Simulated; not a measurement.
The numbers below are computed, except where a source is named.
Fm+, configuration [Rn] 5f12 7s1. Code: a radial shooting solver on a logarithmic mesh with Libxc functionals. Model: scalar-relativistic Kohn-Sham, exchange-only LDA, spin-polarised, spherical densities, finite nucleus; open shells are filled with parallel spins first (spin-orbit coupling, left out, can overturn this in heavy ions); Fermi nuclear charge, rms radius 5.89 fm (estimated from 0.836 A^(1/3) + 0.57 fm).

Radial electron density D(r) = 4 pi r^2 rho(r):

| r (bohr) | D(r) (e/bohr) | spin D(r) |
|---|---|---|
| 0.0008085 | 26.80 | 0.000574 |
| 0.001113 | 39.21 | 0.000823 |
| 0.001521 | 55.43 | 0.00113 |
| 0.002095 | 76.48 | 0.00149 |
| 0.002885 | 100.8 | 0.00183 |
| 0.003973 | 125.1 | 0.00200 |
| 0.005471 | 143.3 | 0.00179 |
| 0.007474 | 148.7 | 0.00108 |
| 0.01029 | 140.3 | -0.0000100 |
| 0.01418 | 129.4 | -0.000677 |
| 0.01952 | 138.9 | 0.000199 |
| 0.02688 | 175.8 | 0.00220 |
| 0.03673 | 201.6 | 0.00219 |
| 0.05058 | 179.7 | 0.00154 |
| 0.06965 | 160.8 | 0.0221 |
| 0.09592 | 192.7 | 0.109 |
| 0.1321 | 173.6 | 0.314 |
| 0.1805 | 126.9 | 0.563 |
| 0.2485 | 147.0 | 0.461 |
| 0.3422 | 104.3 | 0.0300 |
| 0.4713 | 54.17 | 0.406 |
| 0.649 | 49.97 | 1.66 |
| 0.8938 | 31.96 | 2.17 |
| 1.221 | 17.90 | 1.38 |
| 1.682 | 8.565 | 0.513 |
| 2.316 | 2.710 | 0.389 |
| 3.189 | 0.7484 | 0.411 |
| 4.392 | 0.2341 | 0.209 |
| 6 | 0.04364 | 0.0424 |
| 8.262 | 0.002509 | 0.00248 |

D(r) has 4 maxima, at r = 0.00718, 0.0373, 0.106, 0.255 bohr, and minima at 0.0151, 0.0659, 0.185 bohr, inside which lie 1.82, 10.68, 30.34 electrons.

Cost: the calculation behind this took 1.9 s of wall time on one thread (processor not recorded).
